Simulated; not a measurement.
Relaxation of CH5BFN (9 atoms, charge 0, multiplicity 1), to a largest force component of 0.015 eV/Å in at most 40 steps.

Method: RKS B3LYP/def2-SVP.

```xyz
9
Properties=species:S:1:pos:R:3:forces:R:3
B -0.586 1.019 -0.483 -1.54 2.01 -0.82
C 0.227 -0.266 -0.337 2.00 0.42 1.28
N 0.012 -0.830 0.981 2.21 -0.76 1.96
F -0.103 -1.166 -1.295 -0.46 -0.83 -0.64
H -0.607 1.657 -1.530 0.17 -0.38 0.23
H -1.303 1.474 0.395 0.46 -0.19 -0.03
H 1.330 -0.018 -0.498 -0.52 -0.04 -0.13
H 0.597 -1.726 1.019 -0.89 1.22 0.12
H 0.521 -0.190 1.731 -1.43 -1.46 -1.98
```

Q: Where does it end, and by what steps?

A: The forces met the threshold. After 31 steps the energy has fallen by 0.716 eV; H9 moved furthest, 1.39 Å.

| step | energy less start (eV) | largest force component (eV/Å) | accepted |
| --- | --- | --- | --- |
| 0 | 0.0000 | 2.208 | yes |
| 2 | -0.4017 | 0.469 | yes |
| 4 | -0.4946 | 0.500 | yes |
| 6 | -0.5145 | 0.109 | yes |
| 8 | -0.5035 | 1.133 | no |
| 10 | -0.5335 | 0.147 | yes |
| 12 | -0.5365 | 0.204 | yes |
| 14 | -0.5388 | 0.094 | yes |
| 16 | -0.5398 | 0.097 | yes |
| 18 | -0.5405 | 0.029 | yes |
| 20 | -0.5423 | 0.299 | yes |
| 22 | -0.6189 | 1.195 | yes |
| 24 | -0.7047 | 0.250 | yes |
| 26 | -0.7142 | 0.114 | yes |
| 28 | -0.7153 | 0.048 | yes |
| 30 | -0.7156 | 0.016 | yes |
| 31 | -0.7156 | 0.005 | yes |

```xyz
9
Properties=species:S:1:pos:R:3
B -0.518 1.134 -0.471
C 0.273 -0.207 -0.262
N 0.330 -0.712 1.063
F -0.099 -1.194 -1.207
H -1.169 1.308 -1.469
H -0.380 2.023 0.330
H 1.307 0.100 -0.557
H 0.935 -1.529 1.136
H -0.589 -0.968 1.420
```

Run time: 110 s on 1 CPU thread of a shared host.
